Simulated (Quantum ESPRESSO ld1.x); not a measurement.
Results of a calculation; reference values are marked as such.
Species: No2+. Configuration: [Rn] 5f14. Level of theory: Dirac Kohn-Sham, PBE, spin-unpolarised, spherical densities, point nucleus (ld1.x of Quantum ESPRESSO 7.5).

Normalised radial functions P(r) = r R(r) (large component), r in bohr:

r,6p1/2,6p3/2
0.0008894,0.0191,0.0014
0.001381,0.0273,0.0031
0.002144,0.0396,0.0067
0.003329,0.0586,0.0143
0.005211,0.0877,0.0297
0.008091,0.1279,0.0574
0.01256,0.1740,0.1011
0.01951,0.1994,0.1516
0.03053,0.1428,0.1658
0.04741,-0.0478,0.0646
0.07361,-0.2586,-0.1507
0.1143,-0.1288,-0.2051
0.1789,0.3263,0.1568
0.2778,0.1286,0.2624
0.4313,-0.5314,-0.3356
0.6697,0.0307,-0.2574
1.04,0.9628,0.6533
1.627,0.7786,0.8726
2.527,0.2336,0.4086
3.924,0.0238,0.0744

6p1/2: eigenvalue -53.770 eV, 4 radial nodes at r = 0.0434, 0.130, 0.300, 0.662 bohr, <r> = 1.35 bohr, 90 % of the charge inside 1.95 bohr. 6p3/2: eigenvalue -37.136 eV, 4 radial nodes at r = 0.0547, 0.153, 0.345, 0.763 bohr, <r> = 1.63 bohr, 90 % of the charge inside 2.38 bohr.

The run behind this took 0.88 s of wall time on one thread (processor not recorded).
